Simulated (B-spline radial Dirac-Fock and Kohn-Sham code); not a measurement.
Model: relaxed Dirac-Fock hole states (ΔSCF) with Breit and QED corrections and a finite nucleus. Program: a radial B-spline solver. Free atoms and ions in their tabulated ground configurations, energies from the vacuum level.

Question: Order these levels by binding energy, lowest first.
A. Am⁺ 3p3/2
B. Sm⁷⁺ 2p3/2
C. Bk⁶⁺ 3p3/2
D. Eu²⁺ 2p1/2
E. No⁵⁺ 3p3/2
F. Bh⁷⁺ 3d5/2

Answer: A (4718.8 eV), C (5082.9 eV), F (5534.4 eV), E (5793.0 eV), B (6833.3 eV), D (7635.8 eV).

Question: Order these levels by binding energy, lowest first.
A. Au⁴⁺ 4f5/2
B. Hs³⁺ 5f5/2
C. Co³⁺ 3p3/2
D. W³⁺ 4f7/2
E. Rh⁵⁺ 4d
F. Mn⁴⁺ 3p1/2

Answer: D (70.10 eV), E (77.93 eV), B (85.10 eV), C (116.6 eV), F (123.2 eV), A (149.3 eV).

Values without a named source are computed, but for edge energies of neutral atoms, which are taken from tables.
